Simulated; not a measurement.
A geometry optimisation of CHClMgTe with B3LYP-D3(BJ)/def2-SVP

The starting geometry of this gas-phase singlet was optimised with GFN2-xTB; its bonds are those of `[Cl][Mg][CH]=[Te]`.

```
atom    x (Å)    y (Å)    z (Å)
   C   0.2014   0.8149   0.3318
  Cl  -0.9297  -2.2755  -1.4229
  Mg   0.5715  -1.0760  -0.4784
  Te   1.3682   2.3938   0.5105
   H  -0.8309   0.9281   0.6628
```

Task: Predict what it relaxes into with B3LYP-D3(BJ)/def2-SVP.

Result: A new bond forms, giving a structure given below by its coordinates. Contacts that close: Mg3–Te4 (3.69 → 2.90 Å).

The energy falls by 0.69 eV over 15 steps:

| step | E − E(last) (eV) |
| --- | --- |
| 1 | 0.693 |
| 3 | 0.400 |
| 4 | 0.303 |
| 6 | 0.120 |
| 7 | 0.085 |
| 9 | 0.035 |
| 10 | 0.023 |
| 12 | 0.003 |
| 13 | 0.000 |
| 15 | 0.000 |

Final geometry (Å):

```xyz
5

C    -0.2535    0.9448    0.5835
Cl   -0.1480   -2.6331   -1.7043
Mg    0.0093   -0.7308   -0.5988
Te    1.5833    1.6137    0.0476
H    -0.8105    1.5907    1.2758
```

No frequencies were run, so the end isn't proven a minimum. Atoms past krypton carry core potentials, without spin–orbit terms. Run with an electronic-structure code, 45 s on 2 threads of Intel(R) Xeon(R) Processor @ 2.70GHz, on a shared host.
